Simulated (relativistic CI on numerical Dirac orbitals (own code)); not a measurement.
## Pr III: computed level list

Method of calculation: Dirac-Coulomb-Breit CI, KLI orbitals optimised for each configuration, model QED, valence Slater integrals scaled by 0.75 (own radial code, finite nucleus).

Configurations in the expansion (outside the closed core [Xe]): 4f3.

The lowest level is 4f3 4I°_9/2, with 97 % of that term; Hund's rules for 4f3 give 4I° with J = 9/2, in agreement.

```csv
No.,Configuration,Term,J,E (eV),%,Landé g
1,4f3,4I°,9/2,0.0000,97,0.732
2,4f3,4I°,11/2,0.1682,99,0.966
3,4f3,4I°,13/2,0.3480,100,1.107
4,4f3,4I°,15/2,0.5354,99,1.198
5,4f3,2H°,9/2,1.1683,76,0.959
6,4f3,4F°,3/2,1.1930,94,0.425
7,4f3,4F°,5/2,1.2839,98,1.031
8,4f3,4S°,3/2,1.3606,95,1.960
9,4f3,4F°,7/2,1.3613,88,1.197
10,4f3,2H°,11/2,1.4534,96,1.094
11,4f3,4F°,9/2,1.4555,79,1.261
12,4f3,2G°,7/2,1.6518,80,0.936
13,4f3,2K°,13/2,1.7841,99,0.934
14,4f3,4G°,5/2,1.7997,99,0.573
15,4f3,2G°,9/2,1.8955,59,1.134
16,4f3,4G°,7/2,1.9282,90,0.977
17,4f3,2K°,15/2,1.9694,96,1.064
18,4f3,4G°,9/2,2.0622,81,1.163
19,4f3,2D°,3/2,2.0761,48,1.068
20,4f3,4G°,11/2,2.1729,96,1.265
21,4f3,2P°,1/2,2.2467,97,0.647
22,4f3,2D°,5/2,2.2796,98,1.196
23,4f3,2P°,3/2,2.5215,49,1.078
24,4f3,2I°,11/2,2.8183,90,0.940
25,4f3,2L°,15/2,2.8774,97,0.944
26,4f3,2I°,13/2,2.9238,99,1.075
27,4f3,4D°,3/2,2.9376,78,1.118
28,4f3,4D°,5/2,2.9678,78,1.325
29,4f3,4D°,1/2,2.9911,97,0.015
30,4f3,2L°,17/2,3.0182,100,1.058
```

Energies count from the lowest computed level; ° marks odd parity.

The mean weight of the leading LS term, summed over parents, in these 30 levels is 88 %, and that of the leading jj configuration (from the same eigenvectors) 63 %, so LS coupling describes them better.

One configuration and one scale for all Slater integrals: terms of lower spin can come out thousands of cm⁻¹ low, and their order can be wrong. 30 of the 80 excited levels that our extract of the measured tables holds in this range could be paired (the sources list more); they are missed by 710 cm⁻¹ on average and 2104 at most, and levels without a partner can miss by more. Some levels of the ground configuration have no partner and can miss by 10 % or more.

Landé's interval rule says that E(J) − E(J−1) = AJ with one A. For the ground term the intervals give A = 246.6, 223.1, 201.5 cm⁻¹ for J = 11/2, 13/2, 15/2; the multiplet is regular.

LS names give the leading component of a level, which can be under half, so a name can repeat, a term be missing and a line seem to break the LS rules.

Run time: the run behind this needed 0.29 s on one thread (processor not recorded).
